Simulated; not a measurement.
Reactions of FGaH2S, SMILES `[F][GaH][SH]`.

Computed with an electronic-structure code on PBE0-D4/def2-TZVP structures; ΔE is electronic, products minus reactants. CCSD(T)/CBS adds triple-zeta CCSD(T) − MP2 to the extrapolated MP2 energy (def2 sets, frozen cores). This one scheme is used for every species. Double bonds are as drawn, so ΔE can hold a change between cis and trans. Functionals use def2-TZVPP. def2 core potentials past Kr. For Ga, In, Se outer-core shells are correlated without core-valence functions, which leaves a few kJ/mol of doubt a bond. Scalar relativity is left out up to krypton. One conformer a species, not always the lowest.

| reaction | CCSD(T)/CBS(def2) (kcal/mol) |
| --- | --- |
| `[F][GaH][SH]` + CH₃NH₂ → `C[NH][GaH][SH]` + H–F | 9.5 |
| `[F][GaH][SH]` + `C[SiH2]CF` → `F[CH2][GaH][SH]` + `C[SiH2]F` | ? |
| `[F][GaH][SH]` + `C#[C][In]([Cl])[Cl]` → `C#[C][GaH][SH]` + `[F][In]([Cl])[Cl]` | ? |
| `[F][GaH][SH]` + `C[Se][AlH][F]` → `[F][Ga]([F])[SH]` + `C[Se][AlH2]` | 27.6 |
| `[F][GaH][SH]` + `O[SiH3]` → `[SiH3][O][GaH][SH]` + H–F | ? |
| `[F][GaH][SH]` + `BN` → `B[NH][GaH][F]` + H₂S | 12.7 |
| `[F][GaH][SH]` + `C[Se]B(F)Cl` → `C[Se][GaH][F]` + `FB(S)Cl` | -2.7 |
| `[F][GaH][SH]` + `CCOCF` → `[CH3][GaH][F]` + `FCOCS` | 27.7 |
| `[F][GaH][SH]` + `CCC(=O)N(C)C` → `C[N](C)[Ga]([F])[SH]` + `CCC=O` | 1.0 |
| `[F][GaH][SH]` + `O/C=C\F` → `[OH][GaH][F]` + `F/C=C\S` | 1.2 |

Question: Fill in the missing values. (An estimate is asked.)

Answer: Computed: `[F][GaH][SH]` + `C[SiH2]CF` → `F[CH2][GaH][SH]` + `C[SiH2]F`: -10.8 kcal/mol; `[F][GaH][SH]` + `C#[C][In]([Cl])[Cl]` → `C#[C][GaH][SH]` + `[F][In]([Cl])[Cl]`: +6.8 kcal/mol; `[F][GaH][SH]` + `O[SiH3]` → `[SiH3][O][GaH][SH]` + H–F: +1.3 kcal/mol.

Largest T1 diagnostic: 0.015, for `[OH][GaH][F]`.

Wall times of runs on species here (2 to 18 atoms): PBE0-D4/def2-TZVPP single point (30 runs), 0.15 to 7.5 s each on 2 to 4 threads, plus one NVIDIA H100 GPU for 2 of the runs; PBE0-D4/def2-TZVP vibrational analysis (27 runs), 1.2 s to 3.1 min each on 2 to 4 threads, plus one NVIDIA H100 GPU for one of the runs. They ran on various AMD EPYC, Arm Neoverse and Intel Xeon processors (where recorded). Some hosts and some GPUs were shared with other jobs. The program was a development build.
